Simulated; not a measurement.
All-electron atom: Md3+ in [Rn] 5f12.

Calculated with a radial shooting solver on a logarithmic mesh with Libxc functionals: scalar-relativistic Kohn-Sham, PW91, spin-unpolarised, spherical densities, point nucleus.

Energy parts (eV):
part                       energy
total                  -970217.92
kinetic                1199889.37
electron-nucleus      -2507818.56
Hartree                 353033.27
exchange-correlation    -15322.00

Orbitals (lengths in bohr, moments of r in powers of bohr; r(max) is where P^2 peaks; r(90%) holds 90 % of the orbital's charge):
| orbital | occ. | eigenvalue (eV) | r(90%) | r(max) | <1/r> |
|---|---|---|---|---|---|
| 1s | 2 | -146733.9 | 0.0221 | 0.006740 | 148.2 |
| 2s | 2 | -28494.00 | 0.0776 | 0.04142 | 34.91 |
| 2p | 6 | -22728.40 | 0.0779 | 0.03660 | 27.27 |
| 3s | 2 | -7422.283 | 0.188 | 0.1182 | 12.70 |
| 3p | 6 | -5857.691 | 0.202 | 0.1237 | 10.60 |
| 3d | 10 | -4707.829 | 0.190 | 0.1016 | 9.712 |
| 4s | 2 | -2010.882 | 0.392 | 0.2622 | 5.563 |
| 4p | 6 | -1502.802 | 0.433 | 0.2855 | 4.740 |
| 4d | 10 | -1064.637 | 0.457 | 0.2879 | 4.273 |
| 4f | 14 | -624.3677 | 0.459 | 0.2458 | 3.933 |
| 5s | 2 | -487.1347 | 0.781 | 0.5323 | 2.580 |
| 5p | 6 | -323.8442 | 0.896 | 0.5981 | 2.178 |
| 5d | 10 | -172.9646 | 1.06 | 0.6656 | 1.832 |
| 5f | 12 | -35.8561 | 1.64 | 0.7992 | 1.285 |
| 6s | 2 | -92.0767 | 1.72 | 1.111 | 1.098 |
| 6p | 6 | -53.9428 | 2.20 | 1.355 | 0.8452 |

The highest occupied level is 5f at -35.856 eV. The density falls to 0.001 e/bohr^3 at r = 3.28 bohr. Summed over all electrons, <r^2> = 47.57 bohr^2, which gives a Langevin (diamagnetic) susceptibility term of -37.7 x 10^-6 cm^3/mol.

The calculation behind this needed 0.2 s of wall time on one thread (processor not recorded).
